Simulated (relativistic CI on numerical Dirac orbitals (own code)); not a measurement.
Lv⁹⁹⁺: q coefficients and field-shift factors

Calculated at this level of theory: Dirac-Coulomb-Breit CI, separate exchange-only KLI orbitals for each configuration, derivatives by finite differences, unscaled Slater integrals, QED left out (own radial code, finite nucleus).

CI space (outside the closed core [Ne]): 3s²3p⁵, 3s²3p⁴3d, 3s3p⁶, 3s²3p³3d², 3s3p⁵3d, 3p⁵3d², 3s3p⁴3d², 3p⁶3d. Levels of other configurations are missing.

With x = (α/α₀)² − 1 an excitation energy changes as ω = ω₀ + qx; K = 2q/ω₀ is the relative enhancement. Terms are leading LS components, so labels can repeat. The field-shift factor is F = δν/δ⟨r²⟩ for the transition from the lowest level.

Lowest level 3s²3p⁵ ²P°3/2.

```csv
Level,ω₀ (cm⁻¹),q (cm⁻¹),F (GHz/fm²)
3s²3p⁴3d ²D3/2,3519449,465900,1380
3s²3p⁴3d ⁴D5/2,3616068,450100,1400
3s²3p⁴3d ²F7/2,3619707,417100,1410
3s²3p⁴3d ⁴P1/2,3632540,471000,1330
3s²3p⁴3d ²D3/2,3949079,481600,1460
3s²3p³3d² ⁴F°3/2,7232030,964100,2900
3s²3p³3d² ²G°7/2,7318562,919300,2920
3s²3p³3d² ²F°5/2,7323478,946900,2880
3s²3p³3d² ⁴D°1/2,7339485,968200,2840
3s²3p³3d² ²P°3/2,7727312,1.015e+06,2940
3s²3p⁴3d ²F7/2,8548584,5.757e+06,3280
3s²3p⁴3d ⁴F9/2,8564526,5.74e+06,3330
3s²3p⁴3d ²P1/2,8727012,5.809e+06,3090
3s²3p⁴3d ²D5/2,9008435,5.81e+06,3340
3s²3p⁴3d ²P3/2,9113809,5.823e+06,3350
3s²3p⁴3d ²D5/2,9175867,5.825e+06,3270
3s²3p³3d² ⁴G°9/2,12193073,6.217e+06,4800
3s²3p³3d² ⁴F°7/2,12278343,6.243e+06,4770
3s²3p³3d² ²H°11/2,12436324,6.19e+06,4820
3s²3p³3d² ²F°5/2,12460705,6.274e+06,4740
3s²3p³3d² ⁴D°3/2,12465032,6.293e+06,4690
3s²3p³3d² ⁴P°1/2,12475284,6.294e+06,4710
3s²3p³3d² ⁴D°5/2,12479499,6.298e+06,4790
```

At this charge energies of transitions that change n are usually good to better than 1 %, and those within a shell (Δn = 0) to a few per cent.

(1) Which transition from the lowest level has the largest |K|?

Answers

(1) 3s²3p⁴3d ²F7/2 at 8548584 cm⁻¹, K = 1.35.
